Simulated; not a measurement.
Values are calculated unless marked as measured or tabulated.
Fr+, 86 electrons, occupied as [Rn].

Level of theory: scalar-relativistic Kohn-Sham, OLYP, spin-polarised, spherical densities, point nucleus (a radial shooting solver on a logarithmic mesh with Libxc functionals).

Energy parts (hartree):
part                       energy
total                 -24266.5836
kinetic                27961.6185
electron-nucleus      -60959.0904
Hartree                 9167.0539
exchange-correlation    -436.1656

Orbitals (lengths in bohr, moments of r in powers of bohr; <r^-3> diverges for s and p1/2):
\begin{tabular}{lrrrrr}
orbital & occ. & eigenvalue (hartree) & <r^4> & <r^-3> & <r> \\ \hline
1s & 2 & -3726.968 & 2.617e-07 & - & 0.01479 \\
2s & 2 & -682.2902 & 0.00003680 & - & 0.06218 \\
2p & 6 & -576.5737 & 0.00003193 & 37610 & 0.05719 \\
3s & 2 & -168.5177 & 0.001307 & - & 0.1604 \\
3p & 6 & -138.7361 & 0.001505 & 8929 & 0.1635 \\
3d & 10 & -110.7629 & 0.001156 & 1040 & 0.1484 \\
4s & 2 & -40.93818 & 0.02737 & - & 0.3500 \\
4p & 6 & -31.19138 & 0.03732 & 2275 & 0.3750 \\
4d & 10 & -20.66464 & 0.04821 & 238.3 & 0.3911 \\
4f & 14 & -9.22748 & 0.06376 & 51.29 & 0.3965 \\
5s & 2 & -8.36940 & 0.5562 & - & 0.7490 \\
5p & 6 & -5.48874 & 0.9381 & 487.3 & 0.8465 \\
5d & 10 & -2.32603 & 2.317 & 38.57 & 1.032 \\
6s & 2 & -1.24091 & 17.49 & - & 1.756 \\
6p & 6 & -0.63723 & 49.26 & 62.20 & 2.227 \\
\end{tabular}

The highest occupied level is 6p at -17.340 eV. Summed over all electrons, <r^2> = 64.99 bohr^2, which gives a Langevin (diamagnetic) susceptibility term of -51.5 x 10^-6 cm^3/mol. The density falls to 0.001 e/bohr^3 at r = 4.20 bohr.

Time and hardware: the run behind this took 0.33 s of wall time on one thread (processor not recorded).
